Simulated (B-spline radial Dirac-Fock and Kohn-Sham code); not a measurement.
# Run log: Fr²⁺

ΔSCF core binding energies without Breit or QED terms, calculated with a radial atomic solver. Keys: rel is the Hamiltonian (dirac, or spin-free x2c and nr, where L3 and M5 stand for the whole 2p and 3d shells), method is hf or an exchange,correlation pair (spin-unpolarised, also for the hole states), nuc the nuclear model, radius_factor scales its radius, rmax is the box in bohr, h the logarithmic mesh step, order the B-spline order, points the quadrature points per cell, c_factor scales the speed of light, and damp, ndamp, maxit and tol steer the iteration. The run stops when the commutator error falls below 10·tol·max(1, Z/10), or the numerical noise floor, and the energy has settled to about 1e-8 Ha; the virial ratio is −V/T.

Input (task.json):

```json
{"items": [{"Z": 87, "q": 2, "cfg": [[1, 0, 2], [2, 0, 2], [2, 1, 6], [3, 0, 2], [3, 1, 6], [3, 2, 10], [4, 0, 2], [4, 1, 6], [4, 2, 10], [4, 3, 14], [5, 0, 2], [5, 1, 6], [5, 2, 10], [6, 0, 2], [6, 1, 5]], "A": 223, "rrms": 5.6951, "do": "settings", "holes": ["K", "L3", "M5"],
  "settings": [{"rel": "dirac", "method": "hf", "nuc": "fermi", "radius_factor": 1.0, "rmax": 45.0, "h": 0.3, "order": 9, "points": 10, "c_factor": 1.0, "maxit": 60, "damp": 0.5, "ndamp": 3, "tol": 1e-08}]}]}
```

Command: `python xray2_run.py task.json out`

Ground-state iterations:

```
iter   energy (Ha)        error
   1   -24305.01044784  2.73e+00
   2   -24306.92692909  1.31e-01
   3   -24307.01624108  4.86e-02
   4   -24307.02452317  2.15e-02
   5   -24307.02590878  3.54e-03
   6   -24307.02599822  6.90e-04
   7   -24307.02600080  1.22e-04
   8   -24307.02600104  2.75e-05
   9   -24307.02600105  1.44e-06
  10   -24307.02600105  1.74e-07
```

The ground state converged in 10 iterations, with total energy -24307.02600 Ha, virial ratio 1.84039 and highest orbital energy -29.88 eV. ΔSCF binding energies: K (1s) 101753.8 eV, L3 (2p3/2) 15097.1 eV, M5 (3d5/2) 3024.8 eV.
